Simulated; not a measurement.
Fl, 114 electrons, occupied as [Rn] 5f14 6d8 7s2 7p4 (a chosen configuration; the ground configuration is not known). All-electron calculation, scalar-relativistic Kohn-Sham, PBEsol, spin-polarised, spherical densities, point nucleus; open shells are filled with parallel spins first (spin-orbit coupling, left out, can overturn this in heavy ions). Program: a radial shooting solver on a logarithmic mesh with Libxc functionals.

Unscreened Slater integrals over Kohn-Sham orbitals (hartree). They are taken over the spin-up orbitals.

integral      value
F0(7p,7p)   0.29278
F2(7p,7p)   0.15834
F0(7p,7s)   0.34068
G1(7p,7s)   0.16067
F0(7p,6d)   0.35961
F2(7p,6d)   0.12182
G1(7p,6d)  0.051575
G3(7p,6d)  0.041937
F0(7s,7s)   0.44124
F0(7s,6d)   0.49713
G2(7s,6d)   0.16843
F0(6d,6d)   0.60781
F2(6d,6d)   0.32674
F4(6d,6d)   0.22110

Derived for the open shells (J is the average intra-shell exchange parameter used in DFT+U). 6d: Racah B = F2/49 - 5 F4/441 = 0.004161 hartree, C = 35 F4/441 = 0.01755 hartree, C/B = 4.22, F4/F2 = 0.677, J = (F2 + F4)/14 = 0.03913 hartree. 7p: J = F2/5 = 0.03167 hartree.

Time and hardware: the run behind this took 0.53 s on one thread (processor not recorded).
